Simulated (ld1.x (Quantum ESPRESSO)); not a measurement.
**Building the ultrasoft potential for Cl (Z = 17) (PBE, scalar-relativistic).**

Input for ld1.x (Quantum ESPRESSO) 7.5:

```
&input
   title='Cl', zed=17., rel=1, dft='PBE', iswitch=3,
   config='[Ne] 3s1 3p6',
   nld=2, rlderiv=1.20, eminld=-4.0, emaxld=5.0, deld=0.02
 /
 &inputp
   pseudotype=3, tm=.true., lloc=-1, rcloc=0.85,
   nlcc=.false.,
   which_augfun='PSQ', rmatch_augfun=0.85,
   file_pseudopw='Cl.UPF', file_wfcaegen='ae.wfc', file_wfcncgen='nc.wfc', file_beta='beta', file_chi='chi', file_wfcusgen='us.wfc'
 /
4
3S  1  0   1.00   0.00  0.80  1.00  0.0
3S  1  0   0.00   2.00  0.80  1.00  0.0
3P  2  1   6.00   0.00  1.00  1.10  0.0
3P  2  1   0.00   3.55  1.00  1.10  0.0
 &test
   configts(1)='3s1 3p6'
 /
```

Command:

```bash
ld1.x < Cl.in > Cl.out
```

Output (shortened: banner, matrices, multipoles, cross overlaps and the repeated all-electron block are left out):

```
[... start of the log left out ...]
       Zero norm: self consistency problem; state:  1 (l=  0, j=0.0)
     Message from routine run_pseudo:
     Warning: convergence not achieved
       Zero norm: self consistency problem; state:  1 (l=  0, j=0.0)
     Computing logarithmic derivative in   1.20389
     Computing the partial wave expansion
     R is outside the sphere for l=    0 j= 0.00
     R is outside the sphere for l=    0 j= 0.00
     R is outside the sphere for l=    1 j= 0.00
     R is outside the sphere for l=    1 j= 0.00

     ---------------------- Testing the pseudopotential ----------------------

     Cl
     scalar relativistic calculation

     atomic number is 17.00   valence charge is  7.00
     dft =PBE   lsd =0 sic =0 latt =0  beta=0.20 tr2=1.0E-14
     mesh =1157 r(mesh) = 101.16842 xmin = -7.00 dx = 0.01250

     n l     nl             e AE (Ry)        e PS (Ry)    De AE-PS (Ry)
     1 0     3S   1( 1.00)       -1.56901       -1.56901        0.00000
     2 1     3P   1( 6.00)       -0.67170       -0.00000       -0.67170  !

     eps = 1.7E-04  iter =201

     Etot =    -921.974959 Ry,    -460.987479 Ha,  -12544.108353 eV
     Etotps =    -4.400552 Ry,      -2.200276 Ha,     -59.872563 eV

     Ekin =       2.593349 Ry,       1.296674 Ha,      35.284309 eV
     Encl =      -9.337475 Ry,      -4.668737 Ha,    -127.042816 eV
     Ehrt =       3.133312 Ry,       1.566656 Ha,      42.630877 eV
     Ecxc =      -1.047825 Ry,      -0.523912 Ha,     -14.256381 eV
     Epseu=       0.258087 Ry,       0.129043 Ha,       3.511449 eV

     ---------------------- End of pseudopotential test ----------------------
```

The run took about 2.1 s on one core of a shared server CPU.
